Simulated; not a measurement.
Gd3+, configuration [Xe] 4f(up 4, down 3) (spins set by hand, not the high-spin state). Method: scalar-relativistic Kohn-Sham, PBE, spin-polarised, spherical densities, finite nucleus; Fermi nuclear charge, rms radius 5.1569 fm; computed with a radial shooting solver on a logarithmic mesh with Libxc functionals.

Unscreened Slater integrals over Kohn-Sham orbitals (cm^-1). They are taken over the spin-up orbitals.

\begin{tabular}{lr}
integral & value \\ \hline
F0(4f,4f) & 240710 \\
F2(4f,4f) & 113130 \\
F4(4f,4f) & 70714 \\
F6(4f,4f) & 50797 \\
F0(4f,5p) & 154560 \\
F2(4f,5p) & 54171 \\
G2(4f,5p) & 28718 \\
G4(4f,5p) & 22123 \\
F0(4f,5s) & 172630 \\
G3(4f,5s) & 33226 \\
F0(5p,5p) & 129460 \\
F2(5p,5p) & 70023 \\
F0(5p,5s) & 138090 \\
G1(5p,5s) & 92643 \\
F0(5s,5s) & 149290 \\
\end{tabular}

Derived for the open shells (J is the average intra-shell exchange parameter used in DFT+U). 4f: F4/F2 = 0.625, F6/F2 = 0.449, J = (286 F2 + 195 F4 + 250 F6)/6435 = 9144 cm^-1.

Timing: the run behind this needed 0.26 s on one thread (processor not recorded).
